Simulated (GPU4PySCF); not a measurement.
Al2(mu-NH2)2(OMe)4 (C4H16Al2N2O4), SMILES C[O][Al]([NH2])[O]C.C[O][Al]([NH2])[O]C (of the two monomers; the molecule is their bridged dimer), neutral, multiplicity 1.

Geometry: B3LYP-D3(BJ)/def2-TZVP. The isomer is the one that the SMILES or the coordinates give; other isomers of the formula were not compared. One conformer was computed; it need not be the lowest.

Two levels are set side by side: TDA-PBE/def2-SVPD (GPU4PySCF) and TDA-LC-ωPBE/def2-SVPD (GPU4PySCF). Vertical, same geometry. The lowest singlet is HOMO→LUMO 100 % with PBE and HOMO→LUMO 57 %, HOMO−1→LUMO+1 14 % with the other functional; states are paired by order. Differences are taken from unrounded values.

```csv
quantity,TDA-LC-ωPBE
lowest singlet excitation (eV),7.29
lowest triplet excitation (TDA) (eV),7.07
```

**Question.** What does TDA-PBE give, and how far is it from TDA-LC-ωPBE? (The exact figures need the calculation; the answer reports its results.)

**Answer.** 
```csv
quantity,TDA-PBE,TDA-PBE minus TDA-LC-ωPBE
lowest singlet excitation (eV),4.92,-2.37
lowest triplet excitation (TDA) (eV),4.87,-2.20
```

A lower first singlet is the usual sign of a functional without exact exchange. Differences between two approximate levels are no errors against the true value.
